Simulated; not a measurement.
Results of a calculation; reference values are marked as such.
All-electron atom: the iron ion Fe12+ in [Ne] 3s2 3p(1/2: 1, 3/2: 1).

Code: a radial shooting solver on a logarithmic mesh with Libxc functionals. Model: Dirac Kohn-Sham, BLYP, spin-unpolarised, spherical densities, finite nucleus; Fermi nuclear charge, rms radius 3.7377 fm.

Energy parts (eV):
part                      energy
total                 -32957.580
kinetic                33450.836
electron-nucleus      -73774.563
Hartree                 8607.228
exchange-correlation   -1241.081

Orbitals (lengths in bohr, moments of r in powers of bohr; r(90%) holds 90 % of the orbital's charge):
| orbital | occ. | eigenvalue (eV) | r(90%) |
|---|---|---|---|
| 1s1/2 | 2 | -7351.526 | 0.104 |
| 2s1/2 | 2 | -1160.324 | 0.410 |
| 2p1/2 | 2 | -1049.924 | 0.378 |
| 2p3/2 | 4 | -1037.221 | 0.382 |
| 3s1/2 | 2 | -377.1729 | 1.02 |
| 3p1/2 | 1 | -343.0105 | 1.04 |
| 3p3/2 | 1 | -340.5916 | 1.04 |

The highest occupied level is 3p3/2 at -340.59 eV. Summed over all electrons, <r^2> = 2.824 bohr^2, which gives a Langevin (diamagnetic) susceptibility term of -2.24 x 10^-6 cm^3/mol. The density falls to 0.001 e/bohr^3 at r = 1.69 bohr.

The calculation behind this took 0.09 s on one thread (processor not recorded).
